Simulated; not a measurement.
Species: neutral moscovium. Configuration: [Rn] 5f14 6d10 7s1.75 7p3 7d0.25 (fractional occupations, a model configuration).

Calculated with a radial shooting solver on a logarithmic mesh with Libxc functionals: scalar-relativistic Kohn-Sham, SCAN, spin-polarised, spherical densities, finite nucleus; open shells are filled with parallel spins first (spin-orbit coupling, left out, can overturn this in heavy ions); meta-GGA in the generalised Kohn-Sham scheme; Fermi nuclear charge, rms radius 6.1 fm (estimated from 0.836 A^(1/3) + 0.57 fm).

Energy parts (eV):
total: -1372380.52
kinetic: 1862596.83
electron-nucleus: -3698347.54
Hartree: 482939.74
exchange-correlation: -19569.55

Orbitals (lengths in bohr, moments of r in powers of bohr; r(90%) holds 90 % of the orbital's charge):
orbital,occ.,eigenvalue (eV),r(90%)
1s up,1,-207049.6,0.0179
1s down,1,-207049.6,0.0179
2s up,1,-42786.43,0.0621
2s down,1,-42786.41,0.0621
2p up,3,-31479.03,0.0662
2p down,3,-31479.00,0.0662
3s up,1,-11569.93,0.151
3s down,1,-11569.90,0.151
3p up,3,-8560.053,0.170
3p down,3,-8560.027,0.170
3d up,5,-6832.208,0.162
3d down,5,-6832.182,0.162
4s up,1,-3366.579,0.312
4s down,1,-3366.553,0.312
4p up,3,-2393.290,0.357
4p down,3,-2393.270,0.357
4d up,5,-1734.012,0.377
4d down,5,-1733.984,0.377
4f up,7,-1137.310,0.368
4f down,7,-1137.275,0.368
5s down,1,-902.9816,0.604
5s up,1,-902.9574,0.604
5p down,3,-578.4074,0.706
5p up,3,-578.3134,0.706
5d down,5,-335.0055,0.806
5d up,5,-334.9339,0.806
6s down,1,-177.6119,1.22
6s up,1,-177.2049,1.21
5f up,7,-114.2694,0.979
5f down,7,-114.2189,0.980
6p down,3,-88.3674,1.53
6p up,3,-87.6214,1.53
6d down,5,-23.7538,2.13
6d up,5,-23.7110,2.19
7s up,1,-20.7934,3.06
7s down,0.75,-19.3383,2.90
7p up,3,-6.7363,4.53
7d up,0.25,-0.2661,33.0

The highest occupied level is 7d up at -0.266 eV. Spin moment in Bohr magnetons: 3.5.

Empty levels of this run are not shown, since the potential may be unsettled where no density lies.

Cost: the run behind this took 0.51 s of wall time on one thread (processor not recorded).
